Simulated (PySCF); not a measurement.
Excitations are Tamm–Dancoff values on a coarser integration grid. The basis has no diffuse functions, so Rydberg states are missing or too high.

Z-matrix (Å, degrees):
```
C
H 1 1.0860
Si 1 1.7174 2 119.42
H 3 1.4705 1 122.01 2 -178.64
H 3 1.4846 4 112.73 1 178.07
Si 1 1.8445 2 119.89 3 171.03
H 6 1.5333 1 95.02 2 178.98
```
Charge 0, multiplicity 1.

Task: What HOMO, total energy, brightest of the four lowest singlets (TDA), S1–T1 gap (TDA), T1 excitation (TDA), S1 excitation (TDA), LUMO and dipole moment does B3LYP-D3(BJ)/def2-TZVP (PySCF 2.14.0) give?

Result: 
```json
{
  "HOMO": "-5.80 eV",
  "total_energy": "-619.4804 Ha",
  "brightest of the four lowest singlets (TDA)": "4.37 eV",
  "S1–T1 gap (TDA)": "0.82 eV",
  "T1 excitation (TDA)": "1.41 eV",
  "S1 excitation (TDA)": "2.23 eV",
  "LUMO": "-2.76 eV",
  "dipole_moment": "2.95 D"
}
```
